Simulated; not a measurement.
CH6BNS, singlet: at the start structure of a reaction step.

Input (in.yaml):

```yaml
crystal:
  periodic: [false, false, false]
  atoms:
    - {symbol: B, position_ang: [0.608128, -0.737615, -0.202895]}
    - {symbol: S, position_ang: [1.949726, -1.129602, -1.368056]}
    - {symbol: N, position_ang: [-0.023704, 0.497702, -0.264464]}
    - {symbol: C, position_ang: [-1.097444, 0.940961, 0.592837]}
    - {symbol: H, position_ang: [0.260392, 1.176796, -0.953819]}
    - {symbol: H, position_ang: [0.268893, -1.539520, 0.615102]}
    - {symbol: H, position_ang: [2.190785, -2.362072, -0.902505]}
    - {symbol: H, position_ang: [-0.817602, 1.833401, 1.161439]}
    - {symbol: H, position_ang: [-2.001740, 1.171156, 0.020715]}
    - {symbol: H, position_ang: [-1.337335, 0.148794, 1.301746]}
basis:
  gaussian: {orbitals: def2-TZVPP}
hamiltonian: {xc: pbe, dispersion: d4}
```

Launched with

```bash
dft run in.yaml --threads 4 --pin off --events-out ev --progress --plain --max-ram 9574MiB
```

What the program printed:

```
Functional definition: PBE
  name "PBE"
  cite "Perdew, Burke & Ernzerhof, Phys. Rev. Lett. 77, 3865 (1996) doi:10.1103/PhysRevLett.77.3865"
  parent pbe
  parameter kappa = 0.804
  parameter beta = 0.06672455060314922
  exchange = pbe_x(kappa = kappa, mu = beta*pi^2/3)
  correlation = pbe_c(beta = beta)
1142 factors; their error is unknown
mean field evaluation 1: about -14118.2924 eV, gradient 7.4e1 eV
mean field evaluation 2: about -14076.1777 eV, gradient 1.4e2 eV
mean field evaluation 4: about -14130.2357 eV, gradient 1.4e1 eV
mean field evaluation 8: about -14130.6634 eV, gradient 3.0e-1 eV
mean field evaluation 16: about -14130.6455 eV, gradient 4.7e-4 eV
mean field -14130.64545125 eV, -519.2916422379 hartree, gradient 2.9e-5 eV, S^2 0.000000; 0 other end points of the search recorded, 0 dependent functions left out
reference -14130.64549251 eV, -519.2916437543 hartree; 20, 20 occupied and 199, 199 virtual orbitals, 1142 factors
Total energy: -14130.81588718 eV, -519.2979056427 hartree
```

The lines “mean field evaluation” count trial sets of orbitals through the whole run, from several starts and some on an approximate energy, so they need not fall steadily or lie above the final value.

Hardware: 4 CPU threads of an Arm Neoverse V1, shared host. Wall time about 1.6 s.
